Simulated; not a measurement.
Results of a calculation; reference values are marked as such.
Species: Ra V. Configuration: [Hg] 6p4 (the NIST ground configuration).

Level of theory: non-relativistic Kohn-Sham, PBE, spin-polarised, spherical densities, point nucleus; open shells are filled with parallel spins first (spin-orbit coupling, left out, can overturn this in heavy ions); relativity is left out, which matters for an element this heavy (a radial shooting solver on a logarithmic mesh with Libxc functionals).

Energy parts (hartree):
total: -23094.8600
kinetic: 23090.0475
electron-nucleus: -54714.2539
Hartree: 8933.4817
exchange-correlation: -404.1353

Orbitals (lengths in bohr, moments of r in powers of bohr; <r^-3> diverges for s and p1/2):
orbital  occ.  eigenvalue (hartree)   <1/r>  <r^-3>
1s up       1             -3366.183   87.44       -
1s down     1             -3366.181   87.44       -
2s up       1             -578.7120   20.69       -
2s down     1             -578.7109   20.69       -
2p up       3             -558.9703   20.73   24480
2p down     3             -558.9684   20.73   24480
3s up       1             -144.0227   8.109       -
3s down     1             -144.0213   8.109       -
3p up       3             -134.4719   8.070    5479
3p down     3             -134.4702   8.070    5479
3d up       5             -116.6365   8.016   991.2
3d down     5             -116.6348   8.016   991.2
4s up       1             -35.89961   3.633       -
4s down     1             -35.89698   3.633       -
4p up       3             -31.57501   3.553    1376
4p down     3             -31.57215   3.553    1376
4d up       5             -23.54092   3.393   226.2
4d down     5             -23.53792   3.393   226.2
4f up       7             -12.49541   3.132   55.91
4f down     7             -12.49231   3.132   55.92
5s up       1              -8.45992   1.641       -
5s down     1              -8.45281   1.641       -
5p up       3              -6.86244   1.548   303.7
5p down     3              -6.85498   1.548   303.8
5d up       5              -4.12539   1.335   39.80
5d down     5              -4.11431   1.338   39.97
6s up       1              -2.27971  0.7110       -
6s down     1              -2.21835  0.7145       -
6p up       3              -1.82797  0.6406   53.48
6p down     1              -1.76474  0.6403   53.68

The highest occupied level is 6p down at -48.021 eV. The density falls to 0.001 e/bohr^3 at r = 3.64 bohr. The spin density at the nucleus is -1.163 e/bohr^3 (1s -0.183, 2s 0.028, 3s 0.048, 4s -0.003, 5s 0.110, 6s -1.162). The electron density at the nucleus is 4.911e+05 e/bohr^3. Virial ratio -V/T = 2.00021. Summed over all electrons, <r^2> = 48.33 bohr^2, which gives a Langevin (diamagnetic) susceptibility term of -38.3 x 10^-6 cm^3/mol. Spin moment in Bohr magnetons: 2. For comparison, the ionisation energy in NIST's Atomic Spectra Database is 53 eV (theoretical). In exact Kohn-Sham theory the highest level is minus the ionisation energy, but local and semilocal functionals leave it too shallow, through self-interaction and a potential that decays too fast; potentials with the right tail come closer.

Time and hardware: the calculation behind this needed 0.22 s (wall time) on one thread (processor not recorded).
